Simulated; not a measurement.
Harmonic frequencies (cm⁻¹) at PBE0-D4/def2-TZVP from the program: 69, 236, 338, 362, 417, 430, 540, 543, 624, 708, 952, 1016, 1055, 1193, 1409, 2071, 3073, 3165.

(1) Which molecule is it?
A. `N=C=C(S)Cl`
B. `F[C]1(Cl)[CH2][GaH]1`
C. `FC1C=CO1`
D. `[OH][GaH][CH]=S`

Results:

(1) B.

Wall times of runs on species here: PBE0-D4/def2-TZVP vibrational analysis (4 runs), 73 s to 2.4 min each. They ran on 2 to 4 threads of Arm Neoverse V1 or Intel Xeon Platinum 8488C. Shared hosts; development build.
